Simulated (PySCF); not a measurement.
Labels have come off several samples. The candidates:

A. 1-ethyl-1,4-cyclohexadiene
B. SMILES COC1=C(F)[SiH2]C=C1F
C. `InChI=1S/C5H6F2OSi/c6-5(7)8-4-2-1-3-9-4/h1-3,5H,9H2`
D. SMILES [SiH2]1C=C(OC(F)F)C=C1

Spectrum 1. ¹³C{¹H} NMR (computed): δ 172.2 (C), 156.5 (CH), 124.6 (CH), 123.0 (CH), 121.8 (CH).

Spectrum 2. ¹³C{¹H} NMR (computed): δ 174.0 (C), 153.5 (C), 150.4 (C), 87.2 (CH), 59.4 (CH3).

Spectrum 3. ¹³C{¹H} NMR (computed): δ 171.4 (C), 154.4 (CH), 138.4 (CH), 122.4 (CH), 95.9 (CH).

Spectrum 4. ¹³C{¹H} NMR (computed): δ 144.9 (C), 132.0 (CH), 131.6 (CH), 125.6 (CH), 37.8 (CH2), 32.2 (CH2), 31.8 (CH2), 16.5 (CH3).

Theoretical values (PySCF): shielding tensors at PBE0/pcSseg-1 (GIAO), structure optimised with GFN2-xTB. A single conformation, in vacuum, relativity neglected, averaged over atoms made equivalent by symmetry, fast rotation or ring inversion.

Shifts are taken against calculated references (same method and geometry level): ¹³C (σ = 186.93 ppm) vs TMS. Splittings of carbon signals by F and P are missing where no couplings were computed. Shifts are as computed. Against solution values, carbons near 30 ppm lie about +3 ppm off and those near 130 ppm about +5 ppm. Of 1211 compounds with measured shifts, 218 miss one by over three times the rms of a fit or turn the order of signals round; such compounds aren't used in these exercises.

Match each spectrum to its structure.

Results:

1–C, 2–B, 3–D, 4–A.

- Spectrum 1 (C): 5 ¹³C signals; δC 172.2 is an alkene carbon bearing oxygen; δC 156.5 is an alkene CH.
- Spectrum 2 (B): 5 ¹³C signals; δC 150.4 is an alkene carbon bearing oxygen; δC 59.4 is a methyl carbon bonded to O.
- Spectrum 3 (D): 5 ¹³C signals; δC 171.4 is an alkene carbon bearing oxygen; δC 154.4 is an alkene CH.
- Spectrum 4 (A): 8 ¹³C signals; δC 144.9 is a fully substituted alkene carbon; δC 132.0 is an alkene CH.

Cost: 4 timed runs behind this (PBE0/pcSseg-1 NMR shielding; inputs of 15 to 20 atoms) took 29 to 41 s of wall time each, on one thread of Arm Neoverse V1 or Arm Neoverse V2 (where recorded). Some hosts were shared with other jobs.
